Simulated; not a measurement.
Results at the PBE0-D4/def2-TZVP geometry: HOMO energy (PBE/def2-TZVPP) -5.51 eV; LUMO energy (PBE0/def2-TZVPP) -0.01 eV; HOMO energy (B3LYP/def2-TZVPP) -6.46 eV.

Each molecule was computed in one conformer, which needn't be the lowest.

Problem. Which molecule gave them?
A. `OC[SiH2][SiH3]`
B. `OC1=C(CCl)C1`
C. `CC=C=C(O)Cl`
D. `C=C(C)C(=O)Cl`

Solution. B. The others give `CC=C=C(O)Cl`: -5.40, -0.57, -6.42; `OC[SiH2][SiH3]`: -6.04, -0.03, -7.26; `C=C(C)C(=O)Cl`: -6.91, -2.12, -8.09.

B3LYP here is the variant with VWN-RPA as its local correlation; programs differ in this.

Wall time of a run on species here: PBE0-D4/def2-TZVP vibrational analysis, 2.8 min. It ran on 4 threads of Arm Neoverse V2. Shared host; development build.
